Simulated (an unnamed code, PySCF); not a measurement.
Species: CH3BFO, charge 0, multiplicity 2. It need not be the lowest isomer of its formula. 
Coordinates optimised at B3LYP-D3(BJ)/def2-TZVP (unnamed code):
```
C
H 1 1.0884
H 1 1.0884 2 109.56
H 1 1.0893 2 110.04 3 121.11
O 1 1.4425 2 107.97 3 -117.35
B 5 1.3282 1 123.80 2 -120.81
F 6 1.3299 5 124.58 1 0.00
```
Charge 0, spin multiplicity 2.

Total electronic energies in hartree. Correlated levels leave the core frozen unless marked. Open shells are spin-unrestricted. Spin-orbit coupling is left out. Non-relativistic. CBS(X,Y): correlation extrapolated as X^-3; Hartree-Fock from the larger set.

```json
[
 {"level": "HF/def2-TZVPD", "program": "PySCF", "energy (Eh)": "-238.74316"},
 {"level": "RI-HF/cc-pVQZ", "program": "unnamed code", "energy (Eh)": "-238.75094"},
 {"level": "PBE-D4/def2-TZVPD", "program": "unnamed code + dftd4", "energy (Eh)": "-239.68254"},
 {"level": "revPBE-D3(BJ)/def2-TZVPD", "program": "unnamed code + dftd3", "energy (Eh)": "-239.87979"},
 {"level": "r2SCAN-D4/def2-TZVPD", "program": "unnamed code + dftd4", "energy (Eh)": "-239.83357"},
 {"level": "B2GP-PLYP-D4/def2-TZVPD", "program": "unnamed code + dftd4", "energy (Eh)": "-239.74471"},
 {"level": "CCSD(T)/6-31G", "program": "unnamed code", "energy (Eh)": "-238.94073"},
 {"level": "CCSD(T)/cc-pVTZ", "program": "unnamed code", "energy (Eh)": "-239.50738"},
 {"level": "CCSD(T)/CBS(cc-pVTZ,cc-pVQZ)", "program": "unnamed code", "energy (Eh)": "-239.6222"}
]
```

Totals of different functionals don't rank their quality; only differences between species are comparable.
